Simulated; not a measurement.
The mean radii <r> (bohr) of the occupied orbitals of an atom or ion are listed with their occupations. All-electron calculation, scalar-relativistic Kohn-Sham, LDA (Slater exchange, VWN5 correlation), spin-polarised, spherical densities, finite nucleus; Fermi nuclear charge, rms radius of each element as measured or else 0.836 A^(1/3) + 0.57 fm. Program: a radial shooting solver on a logarithmic mesh with Libxc functionals.

orbital  occ.      <r>
1s down     1  0.01389
1s up       1  0.01389
2s up       1  0.05831
2s down     1  0.05831
2p up       3  0.05414
2p down     3  0.05414
3s up       1   0.1504
3s down     1   0.1504
3p up       3   0.1543
3p down     3   0.1543
3d up       5   0.1403
3d down     5   0.1403
4s up       1   0.3262
4s down     1   0.3262
4p up       3   0.3509
4p down     3   0.3509
4d up       5   0.3644
4d down     5   0.3644
4f up       7   0.3622
4f down     7   0.3622
5s up       1   0.6816
5s down     1   0.6813
5p up       3   0.7670
5p down     3   0.7665
5d up       5   0.9030
5d down     5   0.9024
6s up       1    1.475
6s down     1    1.477
6p up       3    1.763
6p down     3    1.768
5f up       1    1.382

Name the element and its charge. Open shells, if any, are filled with parallel spins first.

Answer. Z = 91, protactinium, charge +4: Pa4+ in [Rn] 5f1. The 1s radius gives Z: for a bare nucleus <r> = (2 gamma + 1)/(2Z) with gamma = sqrt(1 - (Z/c)^2), 0.01371 bohr for Z = 91, and screening makes it slightly larger (0.01389 here). The occupations add up to 87, and the charge is Z minus that.

Time and hardware: the run behind this needed 0.3 s of wall time on one thread (processor not recorded).
